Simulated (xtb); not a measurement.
B2F3, charge +1, singlet, from a rough starting geometry (a state made from the parent by changing its charge); GFN2-xTB in xtb 6.7.1.

Input for xtb:
```
$ xtb mol.xyz --gfn 2 --chrg 1 --opt vtight --json

# file mol.xyz
5

F      2.26179337    -0.17029697    -0.00805829
B      1.03429575    -0.16841018     0.00157245
B     -0.66270509     0.02783216    -0.01332821
F     -1.09541427     1.25099871     0.08370582
F     -1.46755087    -0.93446119    -0.13529652
```

The log (banner, timings and long lists left out):

```
   ID    Z sym.   atoms
    1    9 F      1, 4, 5
    2    5 B      2, 3

           -------------------------------------------------
          |                Calculation Setup                |
           -------------------------------------------------

           -------------------------------------------------
          |                 G F N 2 - x T B                 |
           -------------------------------------------------

          ...................................................
          :                      SETUP                      :
          :.................................................:
          :  # basis functions                  20          :
          :  # atomic orbitals                  20          :
          :  # shells                           10          :
          :  # electrons                        26          :
          :  max. iterations                   250          :
          :  Hamiltonian                  GFN2-xTB          :
          :  restarted?                      false          :
          :  GBSA solvation                  false          :
          :  PC potential                    false          :
          :  electronic temp.          300.0000000     K    :
          :  accuracy                    1.0000000          :
          :  -> integral cutoff          0.2500000E+02      :
          :  -> integral neglect         0.1000000E-07      :
          :  -> SCF convergence          0.1000000E-05 Eh   :
          :  -> wf. convergence          0.1000000E-03 e    :
          :  Broyden damping             0.4000000          :
          :  net charge                          1          :
          :  unpaired electrons                  0          :
          ...................................................

 iter      E             dE          RMSdq      gap      omega  full diag
   1    -16.2604263 -0.162604E+02  0.151E+01    3.21       0.0  T
   2    -16.2865739 -0.261477E-01  0.848E+00    2.78       1.0  T
   3    -16.2406290  0.459449E-01  0.349E+00    2.04       1.0  T
   4    -16.3022348 -0.616059E-01  0.838E-01    2.74       1.0  T
   5    -16.3038557 -0.162085E-02  0.484E-01    2.77       1.0  T
   6    -16.3042633 -0.407592E-03  0.247E-01    2.79       1.0  T
   7    -16.3043022 -0.389572E-04  0.393E-02    2.77       1.1  T
   8    -16.3043093 -0.701790E-05  0.685E-03    2.78       6.5  T
   9    -16.3043093 -0.479918E-07  0.351E-03    2.78      12.7  T
[...]
 * total energy  :   -16.2220768 Eh     change       -0.3746210E-04 Eh
 * total energy  :   -16.2220942 Eh     change       -0.1736624E-04 Eh
 * total energy  :   -16.2221103 Eh     change       -0.1610763E-04 Eh
 * total energy  :   -16.2221213 Eh     change       -0.1100128E-04 Eh
 * total energy  :   -16.2221298 Eh     change       -0.8520278E-05 Eh
 * total energy  :   -16.2221327 Eh     change       -0.2919496E-05 Eh
 * total energy  :   -16.2221331 Eh     change       -0.4308082E-06 Eh
 * total energy  :   -16.2221338 Eh     change       -0.6278700E-06 Eh
 * total energy  :   -16.2221339 Eh     change       -0.1594637E-06 Eh
 * total energy  :   -16.2221341 Eh     change       -0.1672582E-06 Eh
 * total energy  :   -16.2221342 Eh     change       -0.1074105E-06 Eh
 * total energy  :   -16.2221343 Eh     change       -0.7641016E-07 Eh
   *** GEOMETRY OPTIMIZATION CONVERGED AFTER 18 ITERATIONS ***
         :: total energy             -16.222134280252 Eh    ::
[...]
        19                          0.3226815               8.7806
        20                          0.5454965              14.8437
      -------------------------------------------------------------
                  HL-Gap            0.1111082 Eh            3.0234 eV
             Fermi-level           -0.6904457 Eh          -18.7880 eV

     #   Z          covCN         q      C6AA      α(0)
     1   9 F        0.722     0.149     8.195     3.381
     2   5 B        1.623     0.513    30.954    11.725
     3   5 B        2.345     0.510    20.633     8.685
     4   9 F        0.723    -0.086    10.128     3.758
     5   9 F        0.723    -0.086    10.126     3.758

 Mol. C6AA /au·bohr⁶  :        355.550780
 Mol. C8AA /au·bohr⁸  :       9918.556601
 Mol. α(0) /au        :         31.306742

Wiberg/Mayer (AO) data.
largest (>0.10) Wiberg bond orders for each atom

 ---------------------------------------------------------------------------
     #   Z sym  total        # sym  WBO       # sym  WBO       # sym  WBO
 ---------------------------------------------------------------------------
     1   9 F    1.839 --     2 B    1.817
     2   5 B    2.793 --     1 F    1.817     3 B    0.865
     3   5 B    3.381 --     5 F    1.256     4 F    1.256     2 B    0.865
     4   9 F    1.420 --     3 B    1.256
     5   9 F    1.420 --     3 B    1.256
 ---------------------------------------------------------------------------

Topologies differ in total number of bonds
Writing topology from bond orders to xtbtopo.mol

molecular dipole:
                 x           y           z       tot (Debye)
 q only:        1.468      -0.161      -0.025
   full:        1.920      -0.211      -0.024       4.911
molecular quadrupole (traceless):
                xx          xy          yy          xz          yz          zz
 q only:        5.094      -0.912      -3.055      -0.047      -0.116      -2.039
  q+dip:        6.973      -1.325      -4.845      -0.079      -0.302      -2.128
   full:        4.225      -0.943      -4.194      -0.118      -0.450      -0.030

optimized geometry written to: xtbopt.xyz

           -------------------------------------------------
          | TOTAL ENERGY              -16.222134280252 Eh   |
          | GRADIENT NORM               0.000082490990 Eh/α |
          | HOMO-LUMO GAP               3.023408718987 eV   |
           -------------------------------------------------

normal termination of xtb
```
